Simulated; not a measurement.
Species: Lr4+. Configuration: [Xe] 4f14 5d10 5f13 6p6 6d2 (not the ground configuration).

Method: Dirac Kohn-Sham, LDA (Slater exchange, Perdew-Wang correlation), spin-unpolarised, spherical densities, point nucleus; open shells fill j = l - 1/2 first; computed with a radial shooting solver on a logarithmic mesh with Libxc functionals.

Energy parts (hartree):
| part | energy |
|---|---|
| total | -37758.1637 |
| kinetic | 50190.0332 |
| electron-nucleus | -101010.9267 |
| Hartree | 13637.4953 |
| exchange-correlation | -574.7656 |

Orbitals (lengths in bohr, moments of r in powers of bohr; r(90%) holds 90 % of the orbital's charge):
orbital,occ.,eigenvalue (hartree),r(90%),small-component weight
1s1/2,2,-5651.764,0.0214,1.68e-01
2s1/2,2,-1105.690,0.0751,4.05e-02
2p1/2,2,-1069.310,0.0643,4.06e-02
2p3/2,4,-817.9726,0.0801,3.25e-02
3s1/2,2,-290.1067,0.183,1.41e-02
3p1/2,2,-273.7219,0.175,1.41e-02
3p3/2,4,-214.1105,0.204,1.16e-02
3d3/2,4,-189.6497,0.181,1.15e-02
3d5/2,6,-178.5019,0.189,1.10e-02
4s1/2,2,-79.96183,0.380,5.34e-03
4p1/2,2,-72.37967,0.380,5.23e-03
4p3/2,4,-55.97294,0.436,4.29e-03
4d3/2,4,-44.40496,0.436,4.08e-03
4d5/2,6,-41.55470,0.451,3.87e-03
4f5/2,6,-26.29667,0.440,3.52e-03
4f7/2,8,-25.49085,0.447,3.44e-03
5s1/2,2,-20.24390,0.753,1.91e-03
5p1/2,2,-17.06654,0.780,1.80e-03
5p3/2,4,-12.67366,0.898,1.43e-03
5d3/2,4,-8.12420,0.991,1.20e-03
5d5/2,6,-7.48011,1.03,1.13e-03
5f5/2,6,-2.37456,1.42,6.88e-04
5f7/2,7,-2.26758,1.46,6.57e-04
6s1/2,0,-4.42826,1.62,4.98e-04
6p1/2,2,-3.41733,1.78,4.16e-04
6p3/2,4,-2.62992,2.10,3.00e-04
6d3/2,2,-1.49203,2.78,1.73e-04
6d5/2,0,-1.42217,2.89,1.59e-04
6f5/2,0,-0.62914,5.13,5.29e-05
6f7/2,0,-0.62360,5.18,5.27e-05
7p1/2,0,-1.12815,3.99,9.19e-05
7p3/2,0,-0.97150,4.53,7.57e-05
7d3/2,0,-0.65115,5.93,5.08e-05
7d5/2,0,-0.63313,6.09,4.86e-05

The highest occupied level is 6d3/2 at -40.600 eV. The configuration is held as typed, so some empty levels lie below it. The density falls to 0.001 e/bohr^3 at r = 3.41 bohr. Summed over all electrons, <r^2> = 46.94 bohr^2, which gives a Langevin (diamagnetic) susceptibility term of -37.2 x 10^-6 cm^3/mol.

Run time: the run behind this needed 0.47 s of wall time on one thread of Intel Xeon Platinum 8259CL. The host was shared with other jobs.
